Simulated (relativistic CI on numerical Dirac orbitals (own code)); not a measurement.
Radial Dirac CI calculation of Es⁺.

Command:

```sh
python run_levels.py task.json out
```

Input:

```
atom Es  Z=99  charge=1  electrons=98
nucleus A=252  rms_radius_fm=5.8505
hamiltonian dirac-coulomb  breit=on  qed=on  c_scale=1
orbitals kli  potential=per-configuration
slater_scale 1
correlation none
mixing on
grid step=0.0125 r_max=161.8
scf mixing=0.2 start=green max_iterations=150 tolerance=2e-08 node_fill=0.05
configurations
  [Rn] 5f11 7s
end
```

Output:

```
SCF 1: [Rn] 5f11 7s
 iter      energy (Ha)   residual   last orbital (Ha)
    1    -33912.876571   2.55e+00     -0.72044
    2    -33936.502765   1.79e+00     -0.57776
    3    -33948.470619   9.70e-01     -0.43000
    4    -33949.290198   8.32e-01     -0.43342
    5    -33952.059409   3.32e-01     -0.45533
    6    -33952.022398   3.26e-01     -0.45542
    7    -33952.018872   3.69e-01     -0.46563
    8    -33952.200606   3.44e-01     -0.49979
    9    -33952.409883   2.05e-01     -0.51537
   10    -33952.429233   1.81e-01     -0.52282
   11    -33952.441317   1.58e-01     -0.53494
   12    -33952.489268   8.19e-02     -0.57199
   13    -33952.496126   8.30e-02     -0.56922
   14    -33952.501423   8.11e-02     -0.56514
   15    -33952.502729   7.87e-02     -0.56062
   16    -33952.503366   7.73e-02     -0.55791
   17    -33952.503304   7.75e-02     -0.55803
   18    -33952.502502   7.46e-02     -0.55239
   19    -33952.504721   7.60e-02     -0.55466
   20    -33952.482492   7.45e-02     -0.44785
   21    -33952.500645   3.75e-02     -0.42694
   22    -33952.505235   1.51e-02     -0.42087
   23    -33952.503476   2.00e-03     -0.42257
   24    -33952.503402   2.05e-03     -0.42246
   25    -33952.503700   9.15e-05     -0.42198
   26    -33952.503703   7.19e-05     -0.42195
   27    -33952.503699   1.19e-05     -0.42188
   28    -33952.503698   8.52e-06     -0.42188
   29    -33952.503696   5.67e-06     -0.42187
   30    -33952.503697   1.46e-06     -0.42187
   31    -33952.503697   1.10e-06     -0.42187
   32    -33952.503697   8.88e-08     -0.42187
   33    -33952.503697   6.16e-08     -0.42187
   34    -33952.503697   1.46e-08     -0.42187
orbital energies (Ha): 5d3/2 -5.4046  5d5/2 -4.9217  6s -2.4436  6p1/2 -1.6184  6p3/2 -1.1104  5f5/2 -0.5246  5f7/2 -0.4603  7s -0.4219
configuration averages (Ha): Dirac-Coulomb, Breit, QED
  5f11 7s                     -33952.503697   49.320793   35.248103
levels: no., configuration, term, J, E (cm-1), weight
   1 5f11 7s                5I*  8                0.0  0.92
   2 5f11 7s                3I*  7             1596.1  0.67
   3 5f11 7s                3G*  5            10694.0  0.38
   4 5f11 7s                5I*  7            11193.2  0.71
   5 5f11 7s                5I*  6            11374.6  0.63
   6 5f11 7s                3F*  4            11411.4  0.24
   7 5f11 7s                1H*  5            12512.6  0.27
   8 5f11 7s                3I*  6            12544.9  0.54
   9 5f11 7s                5S*  2            16393.9  0.36
  10 5f11 7s                3D*  1            17082.2  0.30
  11 5f11 7s                5I*  4            19374.7  0.42
  12 5f11 7s                5F*  5            19555.9  0.30
  13 5f11 7s                5G*  6            21773.7  0.46
  14 5f11 7s                5I*  5            22433.6  0.31
lowest total energy -33868.104956 Ha
end: converged
```

Against the reference input this run has: SCF mixing 0.2. The reference run ends at -33868.104956 Ha with Breit and QED terms. The change (SCF mixing 0.2) leaves the energy and the levels as they were.

With so few configurations and no correlation, terms lie too far apart (by 10 to 50 % or more near neutrality), their order can be wrong, and levels of other configurations are missing. Terms and fine structure of an open d or f shell near neutrality can be off by tens of per cent either way.
